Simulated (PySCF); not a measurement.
Excitations are Tamm–Dancoff values on a coarser integration grid. The basis has no diffuse functions, so Rydberg states are missing or too high.

# H4O2Si2 (charge 0, multiplicity 1)

These are r2SCAN-D4/def2-TZVP run with PySCF 2.14.0 values and carry that method's errors. In this run the bonds changed from the drawn structure O[Si@@H]1O[SiH2]1.

```json
{
  "HOMO": "-5.56 eV",
  "dipole_moment": "1.44 D",
  "LUMO": "-2.31 eV",
  "HOMO–LUMO gap": "3.25 eV",
  "S1 excitation (TDA)": "3.78 eV",
  "S1 oscillator strength": "0.049",
  "brightest of the four lowest singlets (TDA)": "6.06 eV",
  "T1 excitation (TDA)": "2.32 eV",
  "S1–T1 gap (TDA)": "1.46 eV",
  "vertical ionisation energy (Delta-SCF)": "8.47 eV",
  "total_energy": "-731.8625 Ha",
  "cost": "about 9 core-minutes (a rough figure)"
}
```

Bonded distances (Å): O1–Si2 1.624, O1–H5 0.962, Si2–O3 1.621, Si2–Si4 2.484, Si2–H6 1.467, Si2–H8 1.578, O3–Si4 1.749, Si4–H7 1.541. Angles (°): Si2–O1–H5 118.4, O1–Si2–O3 116.8, O1–Si2–Si4 129.5, O1–Si2–H6 107.4, O1–Si2–H8 109.1, O3–Si2–Si4 44.6, O3–Si2–H6 117.9, O3–Si2–H8 94.8, Si4–Si2–H6 122.7, Si4–Si2–H8 50.5, H6–Si2–H8 109.7, Si2–O3–Si4 94.9, Si2–Si4–O3 40.5, Si2–Si4–H7 86.7, O3–Si4–H7 97.6.
